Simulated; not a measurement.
# CBrF3 (bromofluoroform): from total energies to a heat of formation

The species is CBrF3 (5 atoms), meant as a singlet with charge 0. SMILES: `FC(F)(F)Br`. The coordinates come from a PBE0-D4/def2-TZVP relaxation.

```jsonl
{"atom": "F", "x (Å)": "0.0370", "y (Å)": "0.0540", "z (Å)": "1.3625"}
{"atom": "C", "x (Å)": "0.0408", "y (Å)": "-0.0934", "z (Å)": "0.0499"}
{"atom": "F", "x (Å)": "-0.7038", "y (Å)": "-1.1383", "z (Å)": "-0.2634"}
{"atom": "F", "x (Å)": "1.2795", "y (Å)": "-0.3180", "z (Å)": "-0.3498"}
{"atom": "Br", "x (Å)": "-0.6535", "y (Å)": "1.4958", "z (Å)": "-0.7992"}
```

Total energies at RPA@PBE0/def2-SVP, 13 core orbitals frozen; the atoms run unrestricted:

| species | state | energy (Eh) |
| --- | --- | --- |
| CBrF3 | singlet | -2909.181877 |
| F | doublet | -99.490820 |
| C | triplet | -37.752669 |
| Br | doublet | -2572.359283 |

Harmonic wavenumbers at PBE0-D4/def2-TZVP, in cm⁻¹: 304, 304, 352, 553, 553, 772, 1095, 1237, 1237.

Measured heats of formation of the gaseous atoms at 298.15 K, in kJ/mol: F 79.4, C 716.9, Br 111.9. Spin-orbit lowering of the atoms at 298 K (mean of the ground term's levels less their thermal mean, from spectra), in kJ/mol: F 1.29, C 0.02, Br 14.69. Take 1 Eh = 2625.50 kJ/mol, 1 cm⁻¹ = 0.0119627 kJ/mol, RT = 2.479 kJ/mol.

What heat of formation follows?


1. Electronic atomisation energy: 3 × (-99.490820) + (-37.752669) + (-2572.359283) − (-2909.181877) = 0.597465 Eh = 1568.6 kJ/mol.
2. Zero-point energy: half the sum of the wavenumbers, 3203.5 cm⁻¹ = 38.3 kJ/mol.
3. Thermal vibrational enthalpy, Σ hcν̃/(exp(hcν̃/kT) − 1): 4.5 kJ/mol. Translation, rotation and pV of a non-linear molecule: 4 RT = 9.9 kJ/mol.
4. The 5 free atoms carry 5/2 RT each: 31.0 kJ/mol.
5. Spin-orbit coupling lowers the free atoms by 3 × 1.29 + 0.02 + 14.69 = 18.6 kJ/mol.
6. Atomisation enthalpy at 298 K: 1568.6 − 18.6 − 38.3 − 4.5 − 9.9 + 31.0 = 1528.3 kJ/mol.
7. Sum of the atoms' heats of formation: 1067.0 kJ/mol. Heat of formation: 1067.0 − 1528.3 = -461.3 kJ/mol.

The tabulated value is -652.2 kJ/mol (Active Thermochemical Tables), so this level is off by +190.9 kJ/mol, or 11.1 % of the atomisation enthalpy that the table implies (1719.0 kJ/mol). Relativity is left out. Anharmonicity and any spin-orbit splitting of the molecule are left out, and cores are frozen in the wave-function part.

Time and hardware: 5 timed runs behind this took 0.26 to 26 s of wall time each (median 1.6 s), on 1 to 4 threads of Arm Neoverse V2. Among them: PBE0-D4/def2-TZVP vibrational analysis, 26 s on 4 threads. Launch command of the longest: `dft run in.yaml --threads 4 --pin off --events-out ev --progress --plain --max-ram 10444MiB`. The hosts were shared with other jobs. The program was a development build.
